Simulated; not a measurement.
Reactions of `NC(F)(F)N[SiH3]`.

Computed with an electronic-structure code on PBE0-D4/def2-TZVP structures; ΔE is electronic, products minus reactants. CCSD(T)/CBS is the MP2 limit (def2-TZVPP, def2-QZVPP) plus CCSD(T) − MP2 in def2-TZVPP, frozen cores. This one scheme is used for every species. DFT in def2-TZVPP. Each species was taken in one conformer, which may not be the lowest.

| reaction | PBE0-D4 (eV) | CCSD(T)/CBS(def2) (eV) |
| --- | --- | --- |
| `NC(F)(F)N[SiH3]` + H–F → `F[SiH3]` + `NC(N)(F)F` | -0.81 | -0.84 |
| `NC(F)(F)N[SiH3]` + `N[SiH](O)F` → `O[SiH](F)N[SiH3]` + `NC(N)(F)F` | -0.07 | -0.08 |
| `NC(F)(F)N[SiH3]` + `OB[SiH3]` → `[SiH3]BO[SiH3]` + `NC(N)(F)F` | -0.33 | -0.38 |
| `NC(F)(F)N[SiH3]` + `B1CN1` → `[SiH3]N1BC1` + `NC(N)(F)F` | -0.25 | -0.27 |
| `NC(F)(F)N[SiH3]` + NH₃ → `NC(N)(F)F` + `N[SiH3]` | 0.03 | 0.04 |
| `NC(F)(F)N[SiH3]` + `BO[SiH2]N` → `BO[SiH](N)[SiH3]` + `NC(N)(F)F` | 0.38 | 0.54 |
| `NC(F)(F)N[SiH3]` + `[OH][Al]([O][SiH3])[O][SiH3]` → `[SiH3][O][Al]([O][SiH3])[O][SiH3]` + `NC(N)(F)F` | -0.62 | -0.65 |

Largest T1 diagnostic: 0.014, for `OB[SiH3]`.

Wall-clock times of runs on species here: PBE0-D4/def2-TZVP vibrational analysis (13 runs), 1.2 s to 3.1 min each. They ran on 2 to 8 threads of various AMD EPYC, Arm Neoverse and Intel Xeon processors (where recorded), plus one NVIDIA H100 GPU for one of the runs. Some shared hosts and GPUs; development build.
